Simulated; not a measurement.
The radon ion Rn3+, configuration [Hg] 6p3 (the NIST ground configuration). All-electron calculation, Dirac Kohn-Sham, BLYP, spin-unpolarised, spherical densities, finite nucleus; open shells are shared between the two j in proportion to 2j + 1; Fermi nuclear charge, rms radius 5.6915 fm. Program: a radial shooting solver on a logarithmic mesh with Libxc functionals.

Normalised radial functions P(r) = r R(r) (large component), r in bohr:

```
   r/bohr * 5p1/2, o 6p3/2 (the largest magnitude, 1.33, reaches the edge; | marks zero, & curves that meet)
 0.001062                             &
 0.001227                             &
 0.001428                             &
 0.001662                             o*
  0.00192                             o*
 0.002235                             o*
 0.002602                             o*
 0.003005                             o*
 0.003498                             o*
  0.00404                             o*
 0.004703                             o *
 0.005475                             o *
 0.006323                             o *
 0.007361                             |o *
  0.00857                             |o *
 0.009897                             |o  *
  0.01152                             |o  *
  0.01341                             |o   *
  0.01549                             | o   *
  0.01803                             | o   *
  0.02099                             | o    *
  0.02425                             | o    *
  0.02823                             |  o    *
  0.03286                             |  o   *
  0.03795                             |  o  *
  0.04418                             | o  *
  0.05143                             | o*
   0.0594                             *o
  0.06915                         *   o
  0.07986                      *     o|
  0.09297                    *     o  |
   0.1082                  *       o  |
    0.125                   *     o   |
   0.1455                      *   o  |
   0.1694                           o*|
   0.1956                             o    *
   0.2278                             |  o       *
   0.2651                             |    o         *
   0.3062                             |    o         *
   0.3565                             |   o     *
    0.415                             |*o
   0.4793                    *      o |
   0.5579          *             o    |
   0.6495    *                o       |
   0.7501  *                  o       |
   0.8733    *                  o     |
    1.017         *                 o |
    1.174               *             |   o
    1.367                    *        |        o
    1.579                        *    |            o
    1.838                           * |               o
    2.139                            *|               o
    2.471                             *             o
    2.876                             *          o
    3.348                             *       o
    3.867                             *    o
    4.502                             *  o
    5.241                             *o
    6.053                             &
    7.046                             &
```

5p1/2: eigenvalue -182.79 eV, 3 radial nodes at r = 0.0587, 0.174, 0.421 bohr, <r> = 0.811 bohr, 90 % of the charge inside 1.16 bohr. 6p3/2: eigenvalue -33.170 eV, 4 radial nodes at r = 0.0677, 0.191, 0.448, 1.06 bohr, <r> = 2.23 bohr, 90 % of the charge inside 3.20 bohr.

Timing: the calculation behind this took 0.23 s (wall time) on one thread (processor not recorded).
